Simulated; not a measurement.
Results of a calculation; reference values are marked as such.
The plutonium ion Pu64+, configuration [Ne] 3s2 3p4 3d10 4s2 4f2 (not the ground configuration).

Level of theory: Dirac Kohn-Sham, PW91, spin-unpolarised, spherical densities, finite nucleus; open shells are shared between the two j in proportion to 2j + 1; Fermi nuclear charge, rms radius 5.8948 fm (a radial shooting solver on a logarithmic mesh with Libxc functionals).

Energy parts (eV):
| part | energy |
|---|---|
| total | -699456.75 |
| kinetic | 884265.41 |
| electron-nucleus | -1680143.97 |
| Hartree | 105429.78 |
| exchange-correlation | -9007.97 |

Orbitals (lengths in bohr, moments of r in powers of bohr; r(max) is where P^2 peaks; r(90%) holds 90 % of the orbital's charge):
orbital      occ.  eigenvalue (eV)  r(90%)      <r^2>    r(max)       <r^4>
1s1/2           2        -126240.0  0.0245  0.0002464  0.007816   1.747e-07
2s1/2           2        -27150.90  0.0864   0.003591   0.04690  0.00002308
2p1/2           2        -26414.88  0.0746   0.002455   0.03321  0.00001303
2p3/2           4        -22114.13  0.0883   0.003599   0.04236  0.00002539
3s1/2           2        -9732.209   0.205    0.02231    0.1310   0.0007479
3p1/2     1.33333        -9404.718   0.197    0.01985    0.1208   0.0006216
3p3/2     2.66667        -8352.204   0.220    0.02522    0.1381   0.0009788
3d3/2           4        -7850.832   0.195    0.01861    0.1055   0.0005928
3d5/2           6        -7634.049   0.201    0.02001    0.1100   0.0006738
4s1/2           2        -4827.179   0.389    0.08484    0.2734    0.009993
4p1/2           0        -4681.416   0.384    0.08178    0.2668    0.009456
4p3/2           0        -4307.938   0.417    0.09694    0.2931     0.01316
4d3/2           0        -4091.933   0.403    0.08787    0.2738     0.01122
4d5/2           0        -4013.456   0.411    0.09187    0.2807     0.01222
4f5/2    0.857143        -3780.412   0.370    0.07139    0.2218    0.007716
4f7/2     1.14286        -3753.817   0.373    0.07296    0.2245    0.008018
5s1/2           0        -2881.292   0.633     0.2333    0.4767     0.07279
5f5/2           0        -2383.269   0.651     0.2358    0.4732     0.07823
5f7/2           0        -2369.763   0.656     0.2391    0.4768     0.08033

The highest occupied level is 4f7/2 at -3753.8 eV. The configuration is held as typed, so some empty levels lie below it. The electron density at the nucleus is 7.25e+06 e/bohr^3. Summed over all electrons, <r^2> = 0.6741 bohr^2, which gives a Langevin (diamagnetic) susceptibility term of -0.534 x 10^-6 cm^3/mol. The density falls to 0.001 e/bohr^3 at r = 0.72 bohr.

The run behind this took 0.14 s on one thread (processor not recorded).
